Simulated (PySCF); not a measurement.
trifluoromethane (CHF3), singlet, geometry from GFN2-xTB. Base run: HF/6-311G** (PySCF).

Geometry (Å):
```xyz
5

C      0.0018     0.0015     0.3370
H      0.0079     0.0063     1.4408
F      0.0273     1.2427    -0.1339
F      1.0620    -0.6464    -0.1312
F     -1.0914    -0.5979    -0.1197
```
All else is at PySCF's defaults.

Each row names what was changed in the base input (with any setting that the change needs).

| change | E (Eh) | HOMO (eV) | HOMO-LUMO gap (eV) | dipole (D) | core-seconds (rough) |
|---|---|---|---|---|---|
| base | -336.86596 | -16.14 | 20.44 | 1.87 | 1 |
| functional = hse06 | -338.03873 | -10.74 | 12.17 | 1.56 | 10 |
| functional = blyp | -338.29823 | -9.11 | 10.00 | 1.42 | 5 |
| functional = scan | (withheld) | (withheld) | (withheld) | (withheld) | 7 |
| functional = pbe; dispersion = d3bjm | -338.00905 | -9.15 | 10.17 | 1.40 | 5 |
| functional = b3lyp5 | -338.20641 | -10.78 | 12.23 | 1.55 | 5 |
| functional = x3lyp | (withheld) | (withheld) | (withheld) | 1.56 | 5 |
| functional = pbe0 | -338.00825 | -11.15 | 12.95 | 1.56 | 5 |
| functional = o3lyp | -338.22755 | -10.06 | 11.17 | 1.46 | 5 |
| functional = bp86 | (withheld) | (withheld) | (withheld) | (withheld) | 4 |
| functional = wb97m_v | (withheld) | (withheld) | (withheld) | 1.55 | 100 |
| functional = b97m_v | -338.22671 | -9.82 | 11.02 | 1.47 | 90 |
| functional = revpbe | -338.22074 | -9.08 | 10.13 | 1.38 | 5 |

Task: Fill in the missing entries.

Result: 
- functional = scan, E (Eh): -338.24542
- functional = scan, HOMO (eV): -9.73
- functional = scan, HOMO-LUMO gap (eV): 11.66
- functional = scan, dipole (D): 1.52
- functional = x3lyp, E (Eh): -338.23346
- functional = x3lyp, HOMO (eV): -10.96
- functional = x3lyp, HOMO-LUMO gap (eV): 12.35
- functional = bp86, E (Eh): -338.33323
- functional = bp86, HOMO (eV): -9.31
- functional = bp86, HOMO-LUMO gap (eV): 10.44
- functional = bp86, dipole (D): 1.43
- functional = wb97m_v, E (Eh): -338.24975
- functional = wb97m_v, HOMO (eV): -13.58
- functional = wb97m_v, HOMO-LUMO gap (eV): 16.84

Totals shift with the method and basis; they matter in differences.
